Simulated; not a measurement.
The numbers below are computed, except where a source is named.
V, 23 electrons, occupied as [Ne] 3s2 3p5 3d4 4s2 (not the ground configuration).

Code: a radial shooting solver on a logarithmic mesh with Libxc functionals. Model: non-relativistic Kohn-Sham, exchange-only r2SCAN, spin-polarised, spherical densities, point nucleus; open shells are filled with parallel spins first; meta-GGA in the generalised Kohn-Sham scheme.

Energy parts (eV):
total: -25621.972
kinetic: 25621.972
electron-nucleus: -60761.431
Hartree: 10718.732
exchange: -1201.246

Orbitals (lengths in bohr, moments of r in powers of bohr; <r^-3> diverges for s and p1/2):
orbital  occ.  eigenvalue (eV)  <r^-3>       <r^4>     <r^2>
1s up       1        -5350.684       -  0.00009335  0.006034
1s down     1        -5350.142       -  0.00009331  0.006033
2s up       1        -604.9782       -     0.02281    0.1138
2s down     1        -602.7760       -     0.02246    0.1131
2p up       3        -509.1258   302.5     0.01785   0.09315
2p down     3        -507.0637   303.6     0.01752   0.09249
3s up       1         -75.2427       -       1.753     1.043
3s down     1         -67.0583       -       1.828     1.061
3p up       3         -48.5007   35.69       2.518     1.203
3p down     2         -40.4446   34.66       2.751     1.241
3d up       4          -7.3796   2.777       14.41     2.306
4s up       1          -4.7916       -       247.1     12.15
4s down     1          -3.4897       -       500.9     17.15
3d down     0          -0.7063   2.046       141.7     5.811

The highest occupied level is 4s down at -3.490 eV. The spin density at the nucleus is 1.002 e/bohr^3 (1s -0.458, 2s -1.245, 3s 1.118, 4s 1.586), a Fermi contact field of 52.6 T. The density falls to 0.001 e/bohr^3 at r = 4.81 bohr. Spin moment in Bohr magnetons: 5. Virial ratio -V/T = 2.00000.

The run behind this took 0.17 s on one thread (processor not recorded).
